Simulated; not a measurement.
Reactions of `O[SiH2][CH2][ZnH]`.

Gas-phase electronic energies from the program, PBE0-D4/def2-TZVP geometries. CCSD(T)/CBS is the MP2 limit (def2-TZVPP, def2-QZVPP) plus CCSD(T) − MP2 in def2-TZVPP, frozen cores. This one scheme is used for every species, atoms too. DFT in def2-TZVPP. No spin–orbit coupling; open shells (•) take unrestricted orbitals. Spin–orbit coupling would lower the free atoms: a little for C, O, Si. Bonds to As, Ga, Zn are less sure, by a few kJ/mol each and by 10 to 20 or more in all where they break to atoms, as the def2 sets lack core-valence functions. Scalar relativity is left out up to krypton. Each species was taken in one conformer, which may not be the lowest.

| reaction | B2PLYP (eV) | CCSD/CBS(def2) (eV) |
| --- | --- | --- |
| `O[SiH2][CH2][ZnH]` + H–F → `[F][ZnH]` + `C[SiH2]O` | -0.93 | -0.86 |
| `O[SiH2][CH2][ZnH]` → C• + 6 H• + O• + Si• + Zn (atom) | 32.55 | 32.70 |
| `O[SiH2][CH2][ZnH]` + `OC(O)F` → `O[SiH2]OC(O)F` + `[CH3][ZnH]` | -0.98 | -0.92 |
| `O[SiH2][CH2][ZnH]` + `[OH][Ga]1[CH2][S]1` → `O[SiH2][Ga]1[CH2][S]1` + `O[CH2][ZnH]` | 1.62 | 1.65 |
| `O[SiH2][CH2][ZnH]` + NH₃ → `[NH2][ZnH]` + `C[SiH2]O` | -0.18 | -0.13 |
| `O[SiH2][CH2][ZnH]` + `N=C=O` → `O=C=N[SiH2]O` + `[CH3][ZnH]` | -0.89 | -0.85 |
| `O[SiH2][CH2][ZnH]` + `[AsH3]` → `O[SiH2]C[AsH2]` + `[ZnH2]` | 0.38 | 0.39 |
| `O[SiH2][CH2][ZnH]` → `[SiH3]O[CH2][ZnH]` | 1.43 | 1.51 |
| `O[SiH2][CH2][ZnH]` + H₂ → `C[SiH2]O` + `[ZnH2]` | -0.17 | -0.12 |
| `O[SiH2][CH2][ZnH]` + H–F → `O[SiH2]F` + `[CH3][ZnH]` | -1.45 | -1.35 |

**Question.** Give the CCSD(T)/CBS values in the same order. (Estimate.)

**Answer.** Computed: -0.81, 33.11, -0.91, 1.65, -0.11, -0.81, 0.39, 1.52, -0.05, -1.30 eV.

Largest T1 diagnostic: 0.018, for `N=C=O`.

Wall-clock times of runs on species here (2 to 11 atoms): PBE0-D4/def2-TZVPP single point (20 runs), 0.05 to 6 s each; PBE0-D4/def2-TZVP vibrational analysis (17 runs), 0.15 s to 3.5 min each. They ran on 2 to 4 threads of various AMD EPYC, Arm Neoverse and Intel Xeon processors (where recorded). Some hosts were shared, and the program was a development build.
